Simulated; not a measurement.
Values are calculated unless marked as measured or tabulated.
Rn3+, 83 electrons, occupied as [Hg] 6p3 (the NIST ground configuration). Level of theory: non-relativistic Kohn-Sham, PBE, spin-polarised, spherical densities, point nucleus; open shells are filled with parallel spins first (spin-orbit coupling, left out, can overturn this in heavy ions); relativity is left out, which matters for an element this heavy (a radial shooting solver on a logarithmic mesh with Libxc functionals).

Normalised radial functions P(r) = r R(r), r in bohr:

```
   r/bohr * 5d up, o 6s up (the largest magnitude, 1.1, reaches the edge; | marks zero, & curves that meet)
 0.003005                             *o
 0.004703                             * o
 0.007361                             * o
  0.01152                             * o
  0.01803                             |&
  0.02823                            o| *
  0.04418                         o   |    *
  0.06915                           o |        *
   0.1082                             |   o     *
   0.1694                             |*  o
   0.2651                *      o     |
    0.415                     *    o  |
   0.6495                             |          o      *
    1.017                             o                          *
    1.579         o                   |             *
    2.471             o               |  *
    3.867                          o  *
    6.053                             &
```

5d up: eigenvalue -82.380 eV, 2 radial nodes at r = 0.174, 0.483 bohr, <r> = 1.06 bohr, 90 % of the charge inside 1.56 bohr. 6s up: eigenvalue -45.446 eV, 5 radial nodes at r = 0.0223, 0.0830, 0.205, 0.452, 1.01 bohr, <r> = 1.98 bohr, 90 % of the charge inside 2.79 bohr.

Time and hardware: the run behind this took 0.27 s of wall time on one thread (processor not recorded).
